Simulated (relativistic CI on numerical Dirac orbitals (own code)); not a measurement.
## Es⁴⁺: sensitivity of the levels to the model

Base calculation: Dirac-Coulomb-Breit CI, KLI orbitals optimised for each configuration, QED by a radiative potential, valence Slater integrals scaled by 0.85, P86 correlation energy added to each configuration.

Configuration list (outside the closed core [Xe] 4f14 5d10): 5f9 6s2 6p6, 5f8 6s2 6p6 6d, 5f8 6s2 6p6 7s, 5f11 6s2 6p4, 5f10 6s2 6p5, 5f8 6s2 6p6 7p, 5f8 6s2 6p6 8s, 5f8 6s2 6p6 8p, 5f8 6s2 6p6 9s, 5f11 6p6, 5f10 6s 6p6. Levels of other configurations are missing.

Variants: (1) only the first 3 configurations. Shifts of the energy above 5f9 6s2 6p6 6H°_15/2, in cm⁻¹, for the lowest level and the first level of each name with at least 55 % of one term (blank where a level changes its place among those of its configuration and J or its character, or is not in the variant):

| Level | Base | Δ(1) |
| --- | --- | --- |
| 5f9 6s2 6p6 6H°_15/2 | 0.0 | 0.0 |
| 5f9 6s2 6p6 6H°_13/2 | 9564.6 | -110.3 |
| 5f9 6s2 6p6 4M°_21/2 | 23951.2 | -195.6 |
| 5f9 6s2 6p6 4M°_17/2 | 34934.6 | -24.0 |
| 5f9 6s2 6p6 4P°_1/2 | 36022.3 | +896.8 |
| 5f9 6s2 6p6 4M°_19/2 | 36181.7 | -149.7 |

At this charge configurations can still be misplaced by up to about 7 % of their energy. Levels and lines within the n = 5 or 6 shells can be off by up to 10 % or somewhat more, and those that change n by about 2 %, since core polarisation is missing.

Ionisation energy from the two ground configurations alone: base 55.73 eV. The NIST ASD value (theoretical) is 54.1 eV. The gap of more than 2 % comes from missing correlation, or from a tabulated value that is itself an estimate.

LS names give the leading component of a level, which can be under half, so a name can repeat, a term be missing and a line seem to break the LS rules.

Run times: of two timed runs behind this, the shorter needed 3.9 s of wall time and the longer 9.3 s, on one thread (processor not recorded).
